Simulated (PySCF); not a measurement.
Match the calculated data to a structure.

All candidates are C8H7F.

- UV, first state: lowest singlet excitation: 5.52 eV (225 nm, f = 0.034) [TDDFT PBE0/def2-SVPD]
- Polarisability: 79.9 au [PBE0/def2-SVPD]
- Triplet: lowest triplet excitation (Tamm–Dancoff): 3.87 eV [TDA PBE0/def2-SVPD]
- Rotational structure: rotational constants A, B, C: 2.531, 2.047, 1.797 GHz [GFN2-xTB]
- 13C NMR: chemical shifts (computed TMS as zero) by class: 138.8 (2 C), 124.0 (2 C), 114.9 (1 C), 59.6 (1 C), 50.1 (2 C) ppm [GIAO PBE0/pcSseg-1]
- NMR, other nuclei: isotropic shieldings of nuclei other than C and H, by class: 365 (1 F) ppm [GIAO PBE0/pcSseg-1]

Gas-phase values; electronic properties from PySCF, density fitting. Levels stand in brackets. Geometry: GFN2-xTB, one conformer, isolated molecule. NMR values are class means; diastereotopic atoms form classes of their own.

Problem. Which candidate is it?
A. `C#CC1=CC(C)=C[C@@H]1F`
B. `C#CC(F)=C1CC=CC1`
C. `C#CC1=C[C@@H]2C[C@]2(F)C1`
D. `C=Cc1cccc(F)c1`
E. `F[C@@]12[C@H]3C=C[C@@H]1[C@@H]2C=C3`

Solution. E. It is `F[C@@]12[C@H]3C=C[C@@H]1[C@@H]2C=C3`. Numbering: `[F:1][C@@:2]12[C@H:3]3[CH:4]=[CH:5][C@@H:6]1[C@@H:7]2[CH:8]=[CH:9]3`. Its formula, C8H7F, gives 5 degrees of unsaturation: 3 rings and 2 π bonds in the structure found. 8 carbons fall into 5 classes; from least to most shielded: alkene CH carbon [C4/C9] (138.8 ppm, 2 C), alkene CH carbon [C5/C8] (124.0 ppm, 2 C), sp3 C–F carbon [C2] (114.9 ppm), sp3 carbon at a ring junction [C3] (59.6 ppm), sp3 carbon at a ring junction [C6/C7] (50.1 ppm, 2 C). The other shieldings belong to: 365 ppm, alkyl fluorine [F1]. The optimised geometry has point group Cs and is an asymmetric top.

The others, at the same levels:
- `C=Cc1cccc(F)c1` fails: it has 8 carbon classes against 5; its computed 13C shifts are 173.6 (1 C), 144.3 (1 C), 143.9 (1 C), 135.9 (1 C), 131.1 (1 C), 121.1 (1 C), 120.3 (1 C), 114.7 (1 C) ppm, rotational constant A is 2.920 GHz (against 2.531 GHz) and smallest rotational constant is 0.887 GHz (against 1.797 GHz).
- `C#CC(F)=C1CC=CC1` fails: it has 8 carbon classes against 5; its computed 13C shifts are 146.3 (1 C), 142.3 (1 C), 136.8 (1 C), 136.7 (1 C), 94.9 (1 C), 80.1 (1 C), 41.9 (1 C), 41.0 (1 C) ppm, rotational constant A is 3.274 GHz (against 2.531 GHz) and smallest rotational constant is 0.869 GHz (against 1.797 GHz).
- `C#CC1=CC(C)=C[C@@H]1F` fails: it has 8 carbon classes against 5; its computed 13C shifts are 151.7 (1 C), 151.3 (1 C), 138.4 (1 C), 137.7 (1 C), 102.1 (1 C), 98.1 (1 C), 83.2 (1 C), 18.0 (1 C) ppm, rotational constant A is 2.924 GHz (against 2.531 GHz) and smallest rotational constant is 0.889 GHz (against 1.797 GHz).
- `C#CC1=C[C@@H]2C[C@]2(F)C1` fails: it has 8 carbon classes against 5; its computed 13C shifts are 152.9 (1 C), 128.6 (1 C), 89.7 (1 C), 86.7 (1 C), 84.4 (1 C), 47.7 (1 C), 33.4 (1 C), 25.2 (1 C) ppm, rotational constant A is 4.166 GHz (against 2.531 GHz) and smallest rotational constant is 0.950 GHz (against 1.797 GHz).

Each candidate is one conformer, not necessarily the lowest. Dipoles, sizes and rotational constants follow the conformer. The torsions of the flexible species, by atom-mapped SMILES:
- `[CH2:1]=[CH:2][c:3]1[cH:4][cH:5][cH:6][c:7]([F:8])[cH:9]1`: C1–C2–C3–C4 180°

The conformers of `F[C@@]12[C@H]3C=C[C@@H]1[C@@H]2C=C3` and `C#CC1=C[C@@H]2C[C@]2(F)C1` aren't listed.

Timing: 10 timed runs behind this (inputs of 16 atoms) took 28 to 80 s of wall time each (median 44 s), on one thread of Arm Neoverse V1 or Arm Neoverse V2 (where recorded). Among them: PBE0/pcSseg-1 NMR shielding (5 runs), 28 to 42 s each; TDDFT PBE0/def2-SVPD, 52 s. The times give a sense of scale, and aren't a controlled comparison. Some hosts were shared with other jobs, which can slow a run.
